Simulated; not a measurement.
`c1ccc(-c2ccc(-c3cccnc3)nc2)nc1`, relaxed as a singlet with RKS PBE-D4/def2-SVP, starting from the GFN2-xTB geometry. Force threshold 0.03 eV/Å.

Start:

```xyz
29

C    -5.179   -0.822    1.525
C    -4.644   -1.802    0.704
C    -3.336   -1.676    0.271
C    -2.591   -0.563    0.672
C    -1.200   -0.344    0.262
C    -0.490   -1.217   -0.561
C     0.818   -0.932   -0.897
C     1.412    0.234   -0.409
C     2.796    0.614   -0.719
C     3.328    1.794   -0.192
C     4.632    2.143   -0.489
C     5.371    1.300   -1.307
N     4.883    0.180   -1.815
C     3.639   -0.151   -1.529
N     0.733    1.072    0.379
C    -0.510    0.796    0.697
N    -3.118    0.373    1.462
C    -4.363    0.246    1.870
H    -6.195   -0.884    1.883
H    -5.237   -2.654    0.404
H    -2.913   -2.435   -0.368
H    -0.944   -2.119   -0.943
H     1.363   -1.612   -1.532
H     2.705    2.409    0.438
H     5.068    3.049   -0.097
H     6.396    1.525   -1.572
H     3.310   -1.077   -1.979
H    -1.009    1.510    1.337
H    -4.725    1.043    2.507
```

Q: Estimate the energy that the relaxation releases and the steps that it takes.

A: 0.26 eV, in 4 steps; 15 s on 2 threads of AMD EPYC 7R13 on a shared host and a share (18 GiB) of an NVIDIA H100 80GB HBM3. No frequencies were taken in this run, so the end may be a saddle point.

Q: Does the start keep its bonding and symmetry?

A: By distances, no bond broke or formed. The bond that changes most is C14–H27, from 1.08 to 1.10 Å (atoms count from 1). Point group Cs at the start, Cs at the end, both within 0.05 Å.

Q: Predict the relaxed structure.

A: 
| atom | x (Å) | y (Å) | z (Å) |
| --- | --- | --- | --- |
| C1 | -5.243 | -0.842 | 1.537 |
| C2 | -4.689 | -1.827 | 0.707 |
| C3 | -3.366 | -1.686 | 0.275 |
| C4 | -2.621 | -0.556 | 0.687 |
| C5 | -1.214 | -0.337 | 0.269 |
| C6 | -0.495 | -1.220 | -0.561 |
| C7 | 0.828 | -0.934 | -0.904 |
| C8 | 1.433 | 0.245 | -0.410 |
| C9 | 2.833 | 0.622 | -0.728 |
| C10 | 3.377 | 1.813 | -0.199 |
| C11 | 4.696 | 2.159 | -0.504 |
| C12 | 5.440 | 1.303 | -1.334 |
| N13 | 4.946 | 0.165 | -1.848 |
| C14 | 3.681 | -0.156 | -1.550 |
| N15 | 0.747 | 1.095 | 0.387 |
| C16 | -0.515 | 0.815 | 0.710 |
| N17 | -3.164 | 0.389 | 1.488 |
| C18 | -4.429 | 0.245 | 1.896 |
| H19 | -6.279 | -0.913 | 1.901 |
| H20 | -5.283 | -2.701 | 0.397 |
| H21 | -2.920 | -2.451 | -0.376 |
| H22 | -0.959 | -2.139 | -0.948 |
| H23 | 1.382 | -1.626 | -1.551 |
| H24 | 2.736 | 2.435 | 0.442 |
| H25 | 5.146 | 3.081 | -0.104 |
| H26 | 6.487 | 1.545 | -1.593 |
| H27 | 3.318 | -1.100 | -1.994 |
| H28 | -1.045 | 1.529 | 1.362 |
| H29 | -4.824 | 1.046 | 2.548 |
Bond lengths: 14 × C–C 1.40 to 1.48 Å; 6 × C–N 1.33 to 1.35 Å; 11 × C–H 1.10 to 1.11 Å.
